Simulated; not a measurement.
Reactions of C$_{2}$H$_{7}$NSn (`C[C](=N)[SnH3]`).

Gas-phase electronic energies from the program, PBE0-D4/def2-TZVP geometries. CBS: MP2 limit from def2 TZ/QZ plus the TZ coupled-cluster correction, frozen cores. def2 core potentials past Kr. For Ga, Sn outer-core shells are correlated without core-valence functions, which leaves a few kJ/mol of doubt a bond. Scalar relativity is left out up to krypton. Each species was taken in one conformer, which may not be the lowest.

| reaction | MP2/CBS(def2) (kJ/mol) | CCSD(T)/CBS(def2) (kJ/mol) |
| --- | --- | --- |
| `C[C](=N)[SnH3]` → `N/C=[CH]/[SnH3]` | -9 | -4 |
| `C[C](=N)[SnH3]` + CH₃NH₂ → `CNC(C)=N` + `[SnH4]` | -35 | -34 |
| `C[C](=N)[SnH3]` → `C[N]1[CH2][SnH2]1` | 55 | 58 |
| `C[C](=N)[SnH3]` → `C[CH2][Sn][NH2]` | -191 | -169 |
| `C[C](=N)[SnH3]` + `FC1N[SiH2]1` → `CN1[SiH2]C1F` + `N=[CH][SnH3]` | 56 | 52 |
| `C[C](=N)[SnH3]` + `C[O][Ga]([OH])[OH]` → `C[O][Ga]([OH])[O]C` + `N=[CH][SnH3]` | 102 | 93 |
| `C[C](=N)[SnH3]` + `CC(C)Cl` → `C[CH](Cl)[SnH3]` + `CC(C)=N` | -7 | -6 |

Largest T1 diagnostic: 0.015, for `C[CH2][Sn][NH2]`.

Wall times of runs on species here: PBE0-D4/def2-TZVP vibrational analysis (8 runs), 22 s to 4.8 min each. They ran on 2 to 4 threads of various AMD EPYC, Arm Neoverse and Intel Xeon processors (where recorded). Some shared hosts; development build.
